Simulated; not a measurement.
The numbers below are computed, except where a source is named.
Task: These are the eigenvalues of the occupied orbitals of an atom or ion with whole-number occupations (hartree). Code: a radial shooting solver on a logarithmic mesh with Libxc functionals. Model: Dirac Kohn-Sham, PBE, spin-unpolarised, spherical densities, point nucleus.

orbital  eigenvalue
1s1/2     -5512.923
2s1/2     -1072.752
2p1/2     -1036.880
2p3/2     -798.0133
3s1/2     -279.5691
3p1/2     -263.4393
3p3/2     -206.9152
3d3/2     -182.8080
3d5/2     -172.1522
4s1/2     -75.58905
4p1/2     -68.14180
4p3/2     -52.66084
4d3/2     -41.28590
4d5/2     -38.57843
4f5/2     -23.58882
4f7/2     -22.82787
5s1/2     -17.86188
5p1/2     -14.76834
5p3/2     -10.69428
5d3/2      -6.26608
5d5/2      -5.67044
6s1/2      -2.89457
6p1/2      -1.97603
6p3/2      -1.36473
5f5/2      -0.80836
5f7/2      -0.72235

Which element is it, and in what charge state? The configuration may be excited. Open shells, if any, fill j = l - 1/2 first.

Result: Z = 102, nobelium, charge +2: No2+ in [Rn] 5f14. The list shows which subshells hold electrons but not how many an open one holds; the 1s level, -5512.9 hartree, gives Z - s = 105.0 by -(Z - s)^2/2, which with screening and relativity narrows Z to a few neighbours, and the depths of the outer levels then fix element, charge and occupations together.

Timing: the run behind this took 0.22 s of wall time on one thread (processor not recorded).
